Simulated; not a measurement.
Consider the substitution at a C–In bond: `[F][InH][CH2]I` + HCl → `ClCI` + `[F][InH2]`.

Isolated molecules relaxed with PBE0-D4/def2-TZVP; ΔE leaves out vibrations. CCSD(T)/CBS is the MP2 limit (def2-TZVPP, def2-QZVPP) plus CCSD(T) − MP2 in def2-TZVPP, frozen cores. This one scheme is used for every species. DFT in def2-TZVPP. def2 core potentials past Kr. For I, In outer-core shells are correlated without core-valence functions, which leaves a few kJ/mol of doubt a bond. Each species was taken in one conformer, which may not be the lowest.

`[F][InH][CH2]I`:

```xyz
7

F    -1.100   -1.599    1.578
In   -0.507    0.190    1.033
C     0.754   -0.036   -0.676
I    -0.634    0.376   -2.275
H    -1.177    1.447    1.954
H     1.099   -1.055   -0.825
H     1.566    0.676   -0.789
```

HCl:

Cartesian coordinates in Å:
```
Cl 0.106 -0.558 0.294
H -0.106 0.558 -0.294
```

`ClCI`:

```xyz
5

Cl   -1.636    0.375   -0.415
C    -0.045   -0.174    0.078
I     1.523    1.206   -0.366
H     0.193   -1.091   -0.450
H    -0.036   -0.316    1.153
```

`[F][InH2]`:

Z-matrix (Å, degrees):
```
In
F 1 1.961
H 1 1.702 2 110.4
H 1 1.702 2 110.4 3 180.0
```

```json
{"species": "`[F][InH][CH2]I`", "r2SCANh energy (Eh)": "-627.76498"}
{"species": "HCl", "r2SCANh energy (Eh)": "-460.78455"}
{"species": "`ClCI`", "r2SCANh energy (Eh)": "-797.28619"}
{"species": "`[F][InH2]`", "r2SCANh energy (Eh)": "-291.23963"}
```

Question: Work out ΔE.

Answer: ΔE = (-797.28619) + (-291.23963) − (-627.76498) − (-460.78455) = 0.02371 Eh = +62.3 kJ/mol. CCSD(T)/CBS gives +74.6 kJ/mol.

Largest T1 diagnostic among the species: 0.016.

From PBE to PBE0 (25 % exact exchange), in def2-TZVPP and without D4, ΔE moves by +3.1 kJ/mol. Leaving LDA and LC-ωPBE aside and taking each functional with its dispersion term where it has one, the values, not all of them listed here, spread over 14.8 kJ/mol, from revPBE-D4 to PBE-QIDH.

Wall-clock times of runs on species here (2 to 7 atoms): revPBE-D4/def2-TZVPP single point (4 runs), 0.2 to 3.6 s each on 2 to 4 threads; LC-wPBE/def2-TZVPP single point (2 runs), 1.1 to 4.7 s each on 2 to 4 threads; PBE0-D4/def2-TZVP relaxation (4 runs), 0.65 s to 2 min each on 2 to 4 threads; CCSD(T)/def2-QZVPP single point (2 runs), 0.95 to 46 s each on 2 threads. The processor was Arm Neoverse V1 (where recorded). Some hosts were shared with other jobs. The program was a development build.
